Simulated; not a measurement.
Results of a calculation; reference values are marked as such.
The dubnium ion Db2+, configuration [Rn] 5f14 6d1.5 7s1 7p0.5 (fractional occupations, a model configuration). Level of theory: scalar-relativistic Kohn-Sham, PBE, spin-unpolarised, spherical densities, point nucleus (a radial shooting solver on a logarithmic mesh with Libxc functionals).

Unscreened Slater integrals over Kohn-Sham orbitals (eV).

\begin{tabular}{lr}
integral & value \\ \hline
F0(7p,7p) & 6.7275 \\
F2(7p,7p) & 3.7277 \\
F0(7p,6d) & 7.9476 \\
F2(7p,6d) & 3.1365 \\
G1(7p,6d) & 1.8431 \\
G3(7p,6d) & 1.4186 \\
F0(7p,7s) & 7.5368 \\
G1(7p,7s) & 4.0463 \\
F0(7p,5f) & 8.7023 \\
F2(7p,5f) & 1.3619 \\
G2(7p,5f) & 0.34892 \\
G4(7p,5f) & 0.31268 \\
F0(6d,6d) & 11.584 \\
F2(6d,6d) & 6.1432 \\
F4(6d,6d) & 4.0826 \\
F0(6d,7s) & 9.9109 \\
G2(6d,7s) & 3.8188 \\
F0(6d,5f) & 14.530 \\
F2(6d,5f) & 4.2548 \\
F4(6d,5f) & 2.1273 \\
G1(6d,5f) & 1.8205 \\
G3(6d,5f) & 1.4849 \\
G5(6d,5f) & 1.1536 \\
F0(7s,7s) & 8.9998 \\
F0(7s,5f) & 11.394 \\
G3(7s,5f) & 0.58112 \\
F0(5f,5f) & 27.565 \\
F2(5f,5f) & 13.822 \\
F4(5f,5f) & 9.1007 \\
F6(5f,5f) & 6.7148 \\
\end{tabular}

Derived for the open shells (J is the average intra-shell exchange parameter used in DFT+U). 6d: Racah B = F2/49 - 5 F4/441 = 0.07908 eV, C = 35 F4/441 = 0.3240 eV, C/B = 4.10, F4/F2 = 0.665, J = (F2 + F4)/14 = 0.7304 eV. 7p: J = F2/5 = 0.7455 eV.

Run time: the run behind this needed 0.19 s on one thread (processor not recorded).
